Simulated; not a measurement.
Values are calculated unless marked as measured or tabulated.
Species: the fermium ion Fm5+. Configuration: [Rn] 5f9 (the NIST ground configuration).

Level of theory: scalar-relativistic Kohn-Sham, LDA (Slater exchange, Perdew-Wang correlation), spin-polarised, spherical densities, finite nucleus; open shells are filled with parallel spins first (spin-orbit coupling, left out, can overturn this in heavy ions); Fermi nuclear charge, rms radius 5.89 fm (estimated from 0.836 A^(1/3) + 0.57 fm) (a radial shooting solver on a logarithmic mesh with Libxc functionals).

Energy parts (hartree):
part                       energy
total                 -34670.7094
kinetic                42346.3458
electron-nucleus      -89006.5051
Hartree                12520.9303
exchange-correlation    -531.4804

Orbitals (lengths in bohr, moments of r in powers of bohr; r(90%) holds 90 % of the orbital's charge):
| orbital | occ. | eigenvalue (hartree) | r(90%) | <r> | <r^2> |
|---|---|---|---|---|---|
| 1s down | 1 | -5237.705 | 0.0225 | 0.01201 | 0.0002052 |
| 1s up | 1 | -5237.705 | 0.0225 | 0.01201 | 0.0002052 |
| 2s up | 1 | -1014.229 | 0.0790 | 0.05035 | 0.003030 |
| 2s down | 1 | -1014.227 | 0.0790 | 0.05035 | 0.003030 |
| 2p up | 3 | -816.2236 | 0.0789 | 0.04812 | 0.002846 |
| 2p down | 3 | -816.2217 | 0.0789 | 0.04812 | 0.002846 |
| 3s up | 1 | -264.6121 | 0.192 | 0.1302 | 0.01945 |
| 3s down | 1 | -264.5828 | 0.192 | 0.1302 | 0.01945 |
| 3p up | 3 | -210.6806 | 0.204 | 0.1364 | 0.02163 |
| 3p down | 3 | -210.6497 | 0.204 | 0.1364 | 0.02162 |
| 3d up | 5 | -169.6750 | 0.193 | 0.1247 | 0.01815 |
| 3d down | 5 | -169.6497 | 0.193 | 0.1247 | 0.01815 |
| 4s up | 1 | -72.37439 | 0.400 | 0.2796 | 0.08819 |
| 4s down | 1 | -72.35288 | 0.400 | 0.2796 | 0.08820 |
| 4p up | 3 | -54.81192 | 0.440 | 0.3049 | 0.1055 |
| 4p down | 3 | -54.79186 | 0.440 | 0.3049 | 0.1055 |
| 4d up | 5 | -39.20403 | 0.465 | 0.3150 | 0.1140 |
| 4d down | 5 | -39.18186 | 0.464 | 0.3150 | 0.1140 |
| 4f up | 7 | -23.41395 | 0.467 | 0.3047 | 0.1078 |
| 4f down | 7 | -23.38329 | 0.467 | 0.3046 | 0.1077 |
| 5s up | 1 | -18.60854 | 0.797 | 0.5662 | 0.3583 |
| 5s down | 1 | -18.51912 | 0.796 | 0.5653 | 0.3573 |
| 5p up | 3 | -12.94708 | 0.911 | 0.6417 | 0.4620 |
| 5p down | 3 | -12.83848 | 0.909 | 0.6407 | 0.4607 |
| 5d up | 5 | -7.57294 | 1.07 | 0.7375 | 0.6167 |
| 5d down | 5 | -7.45230 | 1.07 | 0.7368 | 0.6159 |
| 6s up | 1 | -4.54149 | 1.70 | 1.202 | 1.609 |
| 6s down | 1 | -4.44451 | 1.71 | 1.210 | 1.630 |
| 6p up | 3 | -3.09294 | 2.07 | 1.458 | 2.370 |
| 6p down | 3 | -3.02365 | 2.09 | 1.473 | 2.419 |
| 5f up | 7 | -2.61520 | 1.52 | 0.9878 | 1.149 |
| 5f down | 2 | -2.49984 | 1.55 | 0.9979 | 1.178 |

The highest occupied level is 5f down at -68.024 eV. Summed over all electrons, <r^2> = 41.48 bohr^2, which gives a Langevin (diamagnetic) susceptibility term of -32.9 x 10^-6 cm^3/mol.

Run time: the run behind this took 0.34 s of wall time on one thread (processor not recorded).
